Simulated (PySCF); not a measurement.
# How methods differ on the ionisation energy of Po⁷²⁺

Po⁷²⁺ [Ne] 3s2 (1S) → Po⁷³⁺ [Ne] 3s1 (2S), as a difference of total energies. Computed with PySCF 2.14 in an even-tempered Gaussian basis (17 s from 24 bohr⁻², ratio 2.5; 12 p from 31 bohr⁻², ratio 2.5; 4 d from 110 bohr⁻², ratio 2.7; 4 f from 170 bohr⁻², ratio 2.7), with scalar relativity by spin-free X2C-1e. Correlated levels: outer shells: 1s2 frozen; virtual orbitals above 40 to 60 times the deepest correlated orbital energy dropped. The calculations carry no spin-orbit coupling.

| method | ionisation energy (eV) |
| --- | --- |
| UHF | 9558.4 |
| MP2 (outer shells) | 9561.6 |
| SCS-MP2 (outer shells) | 9561.9 |
| CCSD (outer shells) | 9561.8 |
| CCSD(T) (outer shells) | 9561.8 |

How much does correlation contribute at CCSD(T) (outer shells)?

9561.8 − (9558.4) = 3.4 eV, measured against UHF.

Breit and QED terms and the two-electron picture change are absent.

For comparison: 9550 ± 70 eV (theoretical estimate listed by NIST; NIST Atomic Spectra Database, ionization energies).
